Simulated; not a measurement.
All-electron atom: Np IV in [Rn] 5f4.

All-electron calculation, scalar-relativistic Kohn-Sham, LDA (Slater exchange, Perdew-Wang correlation), spin-polarised, spherical densities, finite nucleus; open shells are filled with parallel spins first (spin-orbit coupling, left out, can overturn this in heavy ions); Fermi nuclear charge, rms radius 5.7436 fm. Program: a radial shooting solver on a logarithmic mesh with Libxc functionals.

Energy parts (hartree):
total: -28732.7789
kinetic: 33886.4550
electron-nucleus: -72757.0276
Hartree: 10604.0981
exchange-correlation: -466.3044

Orbitals (lengths in bohr, moments of r in powers of bohr; <r^-3> diverges for s and p1/2):
[
 {"orbital": "1s down", "occ.": "1", "eigenvalue (hartree)": "-4371.712", "<r^-3>": "-"},
 {"orbital": "1s up", "occ.": "1", "eigenvalue (hartree)": "-4371.712", "<r^-3>": "-"},
 {"orbital": "2s up", "occ.": "1", "eigenvalue (hartree)": "-821.6718", "<r^-3>": "-"},
 {"orbital": "2s down", "occ.": "1", "eigenvalue (hartree)": "-821.6711", "<r^-3>": "-"},
 {"orbital": "2p up", "occ.": "3", "eigenvalue (hartree)": "-681.0304", "<r^-3>": "49690"},
 {"orbital": "2p down", "occ.": "3", "eigenvalue (hartree)": "-681.0298", "<r^-3>": "49690"},
 {"orbital": "3s up", "occ.": "1", "eigenvalue (hartree)": "-208.8752", "<r^-3>": "-"},
 {"orbital": "3s down", "occ.": "1", "eigenvalue (hartree)": "-208.8613", "<r^-3>": "-"},
 {"orbital": "3p up", "occ.": "3", "eigenvalue (hartree)": "-169.9183", "<r^-3>": "12100"},
 {"orbital": "3p down", "occ.": "3", "eigenvalue (hartree)": "-169.9039", "<r^-3>": "12100"},
 {"orbital": "3d up", "occ.": "5", "eigenvalue (hartree)": "-136.4990", "<r^-3>": "1333"},
 {"orbital": "3d down", "occ.": "5", "eigenvalue (hartree)": "-136.4874", "<r^-3>": "1333"},
 {"orbital": "4s up", "occ.": "1", "eigenvalue (hartree)": "-54.20252", "<r^-3>": "-"},
 {"orbital": "4s down", "occ.": "1", "eigenvalue (hartree)": "-54.19208", "<r^-3>": "-"},
 {"orbital": "4p up", "occ.": "3", "eigenvalue (hartree)": "-41.47154", "<r^-3>": "3202"},
 {"orbital": "4p down", "occ.": "3", "eigenvalue (hartree)": "-41.46189", "<r^-3>": "3201"},
 {"orbital": "4d up", "occ.": "5", "eigenvalue (hartree)": "-28.80658", "<r^-3>": "322.1"},
 {"orbital": "4d down", "occ.": "5", "eigenvalue (hartree)": "-28.79604", "<r^-3>": "322.1"},
 {"orbital": "4f up", "occ.": "7", "eigenvalue (hartree)": "-15.44513", "<r^-3>": "72.30"},
 {"orbital": "4f down", "occ.": "7", "eigenvalue (hartree)": "-15.43028", "<r^-3>": "72.31"},
 {"orbital": "5s up", "occ.": "1", "eigenvalue (hartree)": "-12.82754", "<r^-3>": "-"},
 {"orbital": "5s down", "occ.": "1", "eigenvalue (hartree)": "-12.77913", "<r^-3>": "-"},
 {"orbital": "5p up", "occ.": "3", "eigenvalue (hartree)": "-8.85849", "<r^-3>": "769.9"},
 {"orbital": "5p down", "occ.": "3", "eigenvalue (hartree)": "-8.79664", "<r^-3>": "774.5"},
 {"orbital": "5d up", "occ.": "5", "eigenvalue (hartree)": "-4.72609", "<r^-3>": "63.17"},
 {"orbital": "5d down", "occ.": "5", "eigenvalue (hartree)": "-4.65074", "<r^-3>": "63.67"},
 {"orbital": "6s up", "occ.": "1", "eigenvalue (hartree)": "-2.72110", "<r^-3>": "-"},
 {"orbital": "6s down", "occ.": "1", "eigenvalue (hartree)": "-2.64399", "<r^-3>": "-"},
 {"orbital": "6p up", "occ.": "3", "eigenvalue (hartree)": "-1.74882", "<r^-3>": "130.2"},
 {"orbital": "6p down", "occ.": "3", "eigenvalue (hartree)": "-1.68843", "<r^-3>": "125.8"},
 {"orbital": "5f up", "occ.": "4", "eigenvalue (hartree)": "-1.03571", "<r^-3>": "6.485"},
 {"orbital": "5f down", "occ.": "0", "eigenvalue (hartree)": "-0.95895", "<r^-3>": "6.361"}
]

The highest occupied level is 5f up at -28.183 eV. Spin moment in Bohr magnetons: 4. For comparison, the ionisation energy in NIST's Atomic Spectra Database is 33.8 eV (semi-empirical). In exact Kohn-Sham theory the highest level is minus the ionisation energy, but local and semilocal functionals leave it too shallow, through self-interaction and a potential that decays too fast; potentials with the right tail come closer. The electron density at the nucleus is 7.433e+06 e/bohr^3 (large components only). Summed over all electrons, <r^2> = 51.61 bohr^2, which gives a Langevin (diamagnetic) susceptibility term of -40.9 x 10^-6 cm^3/mol. The spin density at the nucleus is -12.59 e/bohr^3 (1s 0.03, 2s -1.63, 3s -7.50, 4s 5.70, 5s -34.93, 6s 25.74).

The calculation behind this took 0.28 s (wall time) on one thread (processor not recorded).
